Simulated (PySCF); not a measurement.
These compounds are isomers of formula C5H6ClN3.

A. `NCc1cnc(Cl)nc1`
B. `InChI=1S/C5H6ClN3/c1-3-4(2)7-9-8-5(3)6/h1-2H3`
C. `Clc1nncn1C1CC1`

Spectrum 1. 1H NMR (500 MHz, computed): δ 2.77 (s, 3H), 2.43 (s, 3H). 13C{1H} NMR (computed): δ 169.3 (C), 162.5 (C), 133.0 (C), 22.8 (CH3), 15.1 (CH3).

Spectrum 2. 1H NMR (500 MHz, computed): δ 9.05 (s, 2H), 4.21 (s, 2H), 0.81 (br s, 2H). 13C{1H} NMR (computed): δ 171.9 (C), 163.8 (CH), 138.2 (C), 46.3 (CH2).

Spectrum 3. 1H NMR (500 MHz, computed): δ 7.47 (s, 1H), 3.56 (m, 1H), 1.19 (m, 2H), 0.92 (m, 2H). 13C{1H} NMR (computed): δ 149.7 (C), 139.9 (CH), 27.7 (CH), 12.0 (CH2).

[PySCF: PBE0/pcSseg-1 with gauge-including orbitals; structure optimised with GFN2-xTB; fast rotation and ring inversion assumed for equivalent nuclei; no relativistic terms; single conformer; no solvent model]

δ = σ(ref) − σ, references computed at the same level: 1H, 13C against TMS. Where no couplings were computed, multiplicities follow the n + 1 count of equivalent neighbours, and m marks all less simple cases (inequivalent or close neighbours, rings, F or P nearby). Shifts are as computed. Against solution values, carbons near 30 ppm lie about +3 ppm off and those near 130 ppm about +5 ppm; carbons on Cl a further +6 ppm. Of 1211 compounds with measured shifts, 218 miss one by over three times the rms of a fit or turn the order of signals round; such compounds aren't used in these exercises. Carbons bonded to Cl come out too deshielded. OH and NH positions are gas-phase values without hydrogen bonding to other molecules.

Which spectrum belongs to which compound?

## Answers

1–B, 2–A, 3–C.

- Spectrum 1 (B): 5 13C signals; δC 22.8 is a methyl carbon on an aromatic ring; δC 15.1 is a methyl carbon on an aromatic ring.
- Spectrum 2 (A): 4 13C signals; δC 163.8 is an aromatic CH next to a ring nitrogen; δC 46.3 is an sp3 CH2 bonded to N, on an aromatic ring.
- Spectrum 3 (C): 4 13C signals; δC 27.7 is a three-membered-ring carbon; δC 12.0 is a three-membered-ring carbon.

Run times: 3 timed runs behind this (PBE0/pcSseg-1 NMR shielding; inputs of 15 atoms) took 28 s to 1.8 min of wall time each, on one thread of Intel Xeon Platinum 8488C (where recorded). Some hosts were shared, so the times are rough.
